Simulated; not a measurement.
A set of 12 reactions (substitution), with CCSD(T)/CBS values in kJ/mol:

| reaction | ΔE |
| --- | --- |
| `CB1C[Se]1` + `[OH][Au]` → `C[O][Au]` + `B1C[Se]1` | 111.5 |
| `F[SiH2]OC[SiH3]` + `[AsH3]` → `[SiH3]C[AsH2]` + `O[SiH2]F` | -88.1 |
| `CSC(F)(F)F` + `C=CS` → `C=CSC(F)(F)F` + CH₃SH | 11.7 |
| `F/C=C(\F)C(F)(F)F` + HBr → `F/C=C(\F)Br` + `FC(F)F` | 29.5 |
| `CCCC=O` + `Cl[SiH2][SeH]` → `C[Se][SiH2]Cl` + `CCC=O` | 0.8 |
| `[SiH3][CH2][SnH2][Cl]` + `C=CS` → `C=CSC[SiH3]` + `[Cl][SnH3]` | 51.1 |
| `C=C(S)I` + NH₃ → `C=C(N)I` + H₂S | 3.2 |
| `C[C](=N)[AlH2]` + `OBS` → `CC(=N)SBO` + `[AlH3]` | 15.9 |
| `[Se]=CBr` + `CBO` → `CBOC=[Se]` + HBr | 9.1 |
| `BCBN` + HBr → `NBCBr` + BH₃ | 66.2 |
| `N=C(Br)C=O` + `[NH2][SbH2]` → `O=C[NH][SbH2]` + `N=CBr` | -55.2 |
| `OB([SiH3])CF` + `C=C(O)O` → `C=C(O)OCF` + `OB[SiH3]` | 58.6 |

Computed with an electronic-structure code on PBE0-D4/def2-TZVP structures; ΔE is electronic, products minus reactants. CBS: MP2 limit from def2 TZ/QZ plus the TZ coupled-cluster correction, frozen cores. This one scheme is used for every species. Double bonds are as drawn, so ΔE can hold a change between cis and trans. Functionals use def2-TZVPP. Elements past krypton have def2 core potentials. For As, Au, Br, I, Sb, Se, Sn outer-core shells are correlated without core-valence functions, which leaves a few kJ/mol of doubt a bond. Scalar relativity is left out up to krypton. Each species was taken in one conformer, which may not be the lowest.

Task: Give the mean, mean absolute and largest difference (level minus CCSD(T)/CBS, kJ/mol) for: PBE-D4, r2SCAN-D4, PBE0-D4, ωB97X-V, ωB97M-V, PBE, r2SCAN, PBE0, CCSD/def2-TZVPP, CCSD(T)/def2-TZVPP, HF/def2-QZVPP, SCS-MP2/def2-QZVPP, HF/CBS(def2), CCSD/CBS(def2). (Best estimate.)

Result: Computed: 
| level | mean | mean absolute | largest |
| --- | --- | --- | --- |
| PBE-D4 | -2.8 | 6.2 | -12.3 |
| r2SCAN-D4 | -2.3 | 5.2 | -9.3 |
| PBE0-D4 | -2.1 | 4.5 | -10.3 |
| ωB97X-V | -2.3 | 5.2 | 11.5 |
| ωB97M-V | -0.7 | 4.3 | -8.3 |
| PBE | -2.2 | 6.7 | -11.5 |
| r2SCAN | -2.1 | 5.0 | -9.0 |
| PBE0 | -1.5 | 4.4 | -10.3 |
| CCSD/def2-TZVPP | -0.4 | 2.6 | -6.7 |
| CCSD(T)/def2-TZVPP | -0.9 | 1.9 | -4.5 |
| HF/def2-QZVPP | -3.4 | 9.4 | -19.0 |
| SCS-MP2/def2-QZVPP | -0.7 | 2.8 | 7.7 |
| HF/CBS(def2) | -3.4 | 9.4 | -19.0 |
| CCSD/CBS(def2) | 0.5 | 1.4 | 3.2 |

The largest T1 diagnostic in the set is 0.033, for `C[O][Au]` (customary mark 0.02).

CCSD(T)/CBS is a level of theory with its own doubt, and the functionals carry their triple-zeta basis error, so these figures describe this set and don't rank the functionals.

Wall times of runs on species here (2 to 13 atoms): PBE-D4/def2-TZVPP single point (45 runs), 0.2 to 9.6 s each on 2 to 8 threads; r2SCAN-D4/def2-TZVPP single point (45 runs), 0.45 to 12 s each on 2 to 8 threads; wB97X-V/def2-TZVPP single point (45 runs), 0.45 to 19 s each on 2 to 8 threads; CCSD(T)/def2-QZVPP single point (10 runs), 4.6 s to 5.6 min each on 2 to 4 threads, plus one NVIDIA H100 GPU for one of the runs; PBE0-D4/def2-TZVP relaxation (45 runs), 0.6 s to 2.1 min each on 2 to 8 threads, plus one NVIDIA H100 GPU for one of the runs; PBE0-D4/def2-TZVP vibrational analysis (35 runs), 2.9 s to 3.5 min each on 2 to 8 threads. They ran on various AMD EPYC, Arm Neoverse and Intel Xeon processors (where recorded). Some hosts and some GPUs were shared with other jobs. The program was a development build.
